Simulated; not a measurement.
Energy profile

The step: CH₃BF₂ ([CH3][B]([F])[F]) + SiH₃Cl ([SiH3][Cl]) → BClF₂ ([F][B]([F])[Cl]) + CH₆Si ([CH3][SiH3]); bonds formed: B1–Cl6, C2–Si5; bonds broken: B1–C2, Si5–Cl6 (atoms numbered as in the saddle structure below).

```csv
atom,x (Å),y (Å),z (Å)
B1,-1.1649,-0.0940,-0.5299
C2,0.4920,-0.3870,-0.9002
F3,-1.9075,-0.5500,-1.5558
F4,-1.3865,1.2374,-0.2414
Si5,0.5511,0.4796,1.1306
Cl6,-1.4702,-1.1332,1.0649
H7,1.4182,1.5127,0.5139
H8,-0.3434,1.1714,2.0708
H9,1.3814,-0.5418,1.8024
H10,0.7970,0.3411,-1.6505
H11,0.2406,-1.3481,-1.3592
H12,1.3921,-0.6882,-0.3457
```

Electronic energies by CCSD(T) at an estimated basis limit (MP2 extrapolated from triple and quadruple zeta, plus CCSD(T) − MP2 in triple zeta), on PBE0-D4/def2-TZVP structures; CH6BClF2Si, closed shell; no counterpoise correction. Program: an electronic-structure code. Basis: def2-TZVPP and def2-QZVPP. Cores are frozen in the correlated methods. Extrapolation: Hartree–Fock as exp(−7.88 √X), correlation as X^−2.97.

Problem. Give the profile in kcal/mol, counted from the separated reactants. (Judge from chemistry; the value comes from the calculation.)

Solution. By the calculation:
```csv
point,kcal/mol
"separated: CH3BF2 (linked as [CH3][B]([F])[F]; B1, C2, F3, F4, H10, H11, H12; singlet) + SiH3Cl (linked as [SiH3][Cl]; Si5, Cl6, H7, H8, H9; singlet)",0.00
start structure,-2.84
saddle,51.71
end structure,6.90
"separated: BClF2 (linked as [F][B]([F])[Cl]; B1, F3, F4, Cl6; singlet) + CH6Si (linked as [CH3][SiH3]; C2, Si5, H7, H8, H9, H10, H11, H12; singlet)",8.50
```

The T1 diagnostic stays at or below 0.013.

Ligand swaps between two centres remove the fluorinated layer in thermal atomic layer etching, and scramble precursors in the gas phase.

For scale, one of the runs: CCSD(T)/def2-TZVPP, 292 basis functions, launched by `dft run in.yaml --threads 8 --pin off --events-out ev --progress --plain --max-ram 19148MiB`. Time: 3.8 min of wall clock on 8 CPU threads of an Arm Neoverse V2; the host was shared. Peak host memory: 9.5 GiB.
